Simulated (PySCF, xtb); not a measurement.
C4H7BFN, SMILES C(C)C1B(CN=1)F. The values are those of a single conformer.

Harmonic wavenumbers (cm⁻¹) from GFN2-xTB (xtb) at its own minimum, in rising order: 31, 156, 168, 201, 234, 360, 412, 562, 626, 716, 821, 829, 884, 1001, 1046, 1055, 1084, 1102, 1142, 1212, 1226, 1301, 1370, 1409, 1447, 1457, 1495, 1501, 1623, 2946, 2986, 2993, 3017, 3039, 3041, 3046.

### Question
What does PBE-D3(BJ)/def2-SVP (PySCF) give at its own minimum? (An estimate is asked for; the answer gives what the named calculation found.)

### Answer
42, 143, 164, 177, 256, 382, 424, 576, 616, 671, 776, 822, 837, 942, 998, 1028, 1040, 1084, 1132, 1200, 1248, 1290, 1342, 1381, 1393, 1419, 1422, 1431, 1585, 2966, 2977, 3009, 3026, 3067, 3074, 3076. Paired by order, the mean absolute difference is 28 cm⁻¹ and the zero-point energies are 68.0 and 67.2 kcal/mol.
